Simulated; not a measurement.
Es73+, configuration [Ar] 3d8.

All-electron calculation, Dirac Kohn-Sham, exchange-only PBE, spin-unpolarised, spherical densities, finite nucleus; open shells fill j = l - 1/2 first; Fermi nuclear charge, rms radius 5.85 fm (estimated from 0.836 A^(1/3) + 0.57 fm). Program: a radial shooting solver on a logarithmic mesh with Libxc functionals.

Energy parts (Ry):
| part | energy |
|---|---|
| total | -56941.1703 |
| kinetic | 75167.9550 |
| electron-nucleus | -138740.6742 |
| Hartree | 7310.5461 |
| exchange | -678.9971 |

Orbitals (lengths in bohr, moments of r in powers of bohr):
orbital  occ.  eigenvalue (Ry)      <r>       <r^4>
1s1/2       2        -10585.90  0.01220   1.313e-07
2s1/2       2        -2347.126  0.05015  0.00001684
2p1/2       2        -2287.701  0.04010   9.338e-06
2p3/2       4        -1876.638  0.05121  0.00002004
3s1/2       2        -867.0268   0.1280   0.0005374
3p1/2       2        -841.1242   0.1193   0.0004414
3p3/2       4        -738.0838   0.1374   0.0007381
3d3/2       4        -700.0233   0.1173   0.0004384
3d5/2       4        -679.4267   0.1226   0.0005049

The highest occupied level is 3d5/2 at -9244.1 eV. The density falls to 0.001 e/bohr^3 at r = 0.46 bohr.

Timing: the run behind this took 0.07 s (wall time) on one thread (processor not recorded).
